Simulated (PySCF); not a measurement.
## Ionising AtN

PBE0; At aug-cc-pVDZ-PP with ECP60, N aug-cc-pVDZ; scalar-relativistic core potentials (PySCF 2.14). Neutral (UKS): triplet (π ↑↑), Re = 2.098 Å, ωe = 574 cm⁻¹, De = 1.73 eV, HOMO -7.43 eV, LUMO -2.78 eV.

AtN⁻ (UKS): quartet (σ ↑, π ↑↑), Re = 3.017 Å, ωe = 126 cm⁻¹. The energies at the minima are -317.07076 hartree for AtN and -317.12931 for AtN⁻.

Problem. Work out the adiabatic electron affinity, without and with harmonic zero-point energies (1 hartree = 27.2114 eV, 1 eV = 8065.5 cm⁻¹), and the change of the bond length.

Solution. At PBE0: 0.05855 hartree = 1.593 eV between the minima; the zero-point term (574.0 − 126.0)/2 cm⁻¹ = +0.028 eV makes it 1.621 eV. Re changes by +91.9 pm against the neutral. The electron enters a σ orbital, and the ion is left as a loose complex of an ion and an atom.

Spin–orbit coupling is left out, which matters for elements this heavy, above all for dissociation energies. States were picked by a PBE0 search and need not be the measured ground states.
